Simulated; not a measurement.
The numbers below are computed, except where a source is named.
Lv I, 116 electrons, occupied as [Rn] 5f14 6d10 7s2 7p4 (a chosen configuration; the ground configuration is not known). Code: a radial shooting solver on a logarithmic mesh with Libxc functionals. Model: scalar-relativistic Kohn-Sham, PBE, spin-polarised, spherical densities, point nucleus; open shells are filled with parallel spins first (spin-orbit coupling, left out, can overturn this in heavy ions).

Normalised radial functions P(r) = r R(r), r in bohr:

```
   r/bohr * 6d up, o 7s down (the largest magnitude, 0.978, reaches the edge; | marks zero, & curves that meet)
0.0005966                             * o
0.0008216                             * o
 0.001131                             * o
 0.001558                             * o
 0.002146                             *  o
 0.002955                             * o
  0.00407                             * o
 0.005604                             * o
 0.007718                             *o
  0.01063                            o*
  0.01464                           o |*
  0.02016                          o  | *
  0.02776                          o  |  *
  0.03823                            o|    *
  0.05264                             |  o   *
  0.07192                             |    o *
  0.09904                             | o*
   0.1364                        &    |
   0.1878                   *    o    |
   0.2587                         *   |   o
   0.3562                             |        o*
   0.4906                           o |            *
   0.6756                o          * |
   0.9303        *                 o  |
    1.281  *                          |                o
    1.764          *                  |                       o
     2.43                    *        |                o
    3.346                          *  |      o
    4.608                             * o
    6.346                             &
    8.739                             &
```

6d up: eigenvalue -26.322 eV, 3 radial nodes at r = 0.113, 0.285, 0.657 bohr, <r> = 1.41 bohr, 90 % of the charge inside 2.07 bohr. 7s down: eigenvalue -21.575 eV, 6 radial nodes at r = 0.00900, 0.0409, 0.108, 0.232, 0.468, 0.977 bohr, <r> = 1.93 bohr, 90 % of the charge inside 2.76 bohr.

The run behind this took 0.62 s of wall time on one thread of Arm Neoverse N1. The host was shared with other jobs, which can slow a run.
